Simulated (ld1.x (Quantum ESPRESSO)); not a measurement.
# Building the ultrasoft potential for Ir (PBE, fully relativistic).

```json
{"Element": "Ir (Z = 77)", "Generator": "ld1.x (Quantum ESPRESSO) 7.5", "Type": "ultrasoft", "Functional": "PBE", "Relativity": "fully relativistic", "Frozen core": "[Kr] 4d10 4f14 5s2", "Valence charge": "15", "Reference configuration": "5p6 5d7.5 6s1.5 6p0", "Partial waves": "6s (bound): rcut 1.70, rcutus 2.10 bohr; 6s channel at 0.55 Ry: rcut 1.70, rcutus 2.10 bohr; 5p (bound): rcut 2.00, rcutus 2.20 bohr; 6p (bound, empty): rcut 2.00, rcutus 2.20 bohr; 5d (bound): rcut 1.40, rcutus 1.50 bohr; 5d channel at 0.5 Ry: rcut 1.40, rcutus 1.50 bohr", "Local potential": "all-electron potential smoothed inside 1.95 bohr (lloc = -1)", "Core correction": "Bessel-smoothed model core inside 1.55 bohr", "Augmentation charge": "PSQ, radius 1.00 bohr"}
```

Open shells are filled in proportion to 2j + 1 (rel_dist='average').

All-electron outer shells of the reference configuration (PBE, scalar-relativistic, ld1.x):

| shell | level (eV) | outermost node (bohr) | outermost maximum (bohr) |
| --- | --- | --- | --- |
| 5s | -96.67 | 0.50 | 0.89 |
| 4f | -60.82 | – | 0.39 |
| 5p | -53.47 | 0.54 | 1.01 |
| 5d | -6.25 | 0.59 | 1.31 |
| 6s | -5.93 | 1.17 | 2.41 |
| 6p | -1.06 | 1.40 | 3.60 |

Q: Does this generation succeed?

A: No. ld1.x (Quantum ESPRESSO) 7.5 stopped with "chargeps: negative rho": the pseudo-density turned negative during the self-consistent test, most likely because a state had been found with a wrong node count and its wave set to zero before. Before that it printed "Warning: n=1, l=0 expected 0 nodes, found 1".

Timing: the run behind this lasted 0.25 s of wall time on one thread (processor not recorded).
